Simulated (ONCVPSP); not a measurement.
Logarithmic derivatives: Am (Z = 95), ONCV

* Element: americium (Am)
* Generator: ONCVPSP 4.0.1
* Type: optimised norm-conserving Vanderbilt (ONCV)
* Functional: PBEsol
* Relativity: scalar-relativistic
* Frozen core: [Xe] 4f14 5d10
* Valence charge: 17
* Reference configuration: 5f7 6s2 6p6 7s1.75 7p0.25
* Partial waves: 6s+7s: rc 2.05 bohr, ncon 4, nbas 9, qcut 5.7 1/bohr, 2 projectors; 6p+7p: rc 3.35 bohr, ncon 4, nbas 9, qcut 5.1 1/bohr, 2 projectors; d scattering state at 0.4 Ha: rc 2.60 bohr, ncon 3, nbas 8, qcut 3.3 1/bohr, 1 projector; 5f: rc 1.50 bohr, ncon 5, nbas 10, qcut 11.4 1/bohr, 2 projectors, debl 4 Ha
* Local potential: polynomial inside 1.30 bohr (lpopt 5, dvloc0 1 Ha)
* Core correction: none

In the d channel the program set the typed energies aside and used 0.050 Ha.

The phase is arctan(r·R′/R) of the radial function R(r), unwrapped; energies in Ha, scanned from -3 to 5 Ha. A pole is an energy at which the radial function vanishes at the test radius. The pseudo phase is shifted by a multiple of π to meet the all-electron one at the reference energy, and phase errors are pseudo minus all-electron; the curves can meet again beyond the range given. Levels narrower than the energy grid can be missing from the lists of poles. Where the grid stepped over a known ghost or core level, its pole and its step of π were put in at the level’s energy.

```json
{"channel": "s", "radius (bohr)": "2.08", "reference energy (Ha)": "-0.15", "poles, all-electron": "-1.46", "poles, pseudo": "-2.71, -1.46", "unbroken range about the reference energy with phases within 0.05 rad": "above -2.7", "phase error 1 Ha above the reference energy (rad)": "-0.000"}
{"channel": "p", "radius (bohr)": "3.39", "reference energy (Ha)": "-0.04", "poles, all-electron": "-0.82, 1.33, 4.53", "poles, pseudo": "-0.82, 0.91, 1.39, 4.52", "unbroken range about the reference energy with phases within 0.05 rad": "below 0.9", "phase error 1 Ha above the reference energy (rad)": "-3.002"}
{"channel": "d", "radius (bohr)": "2.64", "reference energy (Ha)": "0.05", "poles, all-electron": "0.81, 4.91", "poles, pseudo": "0.76, 1.95", "unbroken range about the reference energy with phases within 0.05 rad": "below 1.1", "phase error 1 Ha above the reference energy (rad)": "-0.044"}
{"channel": "f", "radius (bohr)": "1.52", "reference energy (Ha)": "-0.11", "poles, all-electron": "1.02", "poles, pseudo": "1.02", "unbroken range about the reference energy with phases within 0.05 rad": "the whole range", "phase error 1 Ha above the reference energy (rad)": "+0.000"}
```

Note: ghosts flagged at negative energy: s at -73.9 eV; GHOST(+) flagged for p at 25.0 eV. A true bound ghost makes a file unfit for plane-wave use.

Phases in the d channel:

```tsv
E (Ha)	all-electron	pseudo
-2.98	1.379	1.378
-2.76	1.369	1.369
-2.54	1.357	1.357
-2.32	1.344	1.343
-2.10	1.327	1.327
-1.88	1.307	1.306
-1.66	1.282	1.280
-1.44	1.248	1.246
-1.22	1.200	1.198
-1.00	1.128	1.125
-0.78	1.007	1.003
-0.56	0.764	0.757
-0.34	0.188	0.179
-0.12	-0.687	-0.689
0.10	-1.159	-1.159
0.32	-1.366	-1.368
0.54	-1.480	-1.487
0.76	-1.557	-1.572
0.98	-1.619	-1.652
1.20	-1.677	-1.766
1.42	-1.740	-2.178
1.64	-1.821	-4.370
1.86	-1.946	-4.664
2.08	-2.191	-4.769
2.30	-2.793	-4.853
2.52	-3.721	-4.953
2.74	-4.183	-5.118
2.96	-4.376	-5.500
3.18	-4.477	-6.465
3.40	-4.539	-7.208
3.62	-4.582	-7.475
3.84	-4.615	-7.596
4.06	-4.641	-7.666
4.28	-4.662	-7.712
4.50	-4.681	-7.746
4.72	-4.699	-7.772
4.94	-4.715	-7.793
```

The phases are scanned on a grid, which can step over a narrow ghost, so a range of agreement may be shorter than given.

The ONCVPSP run behind this took 6.7 s on one thread (processor not recorded).
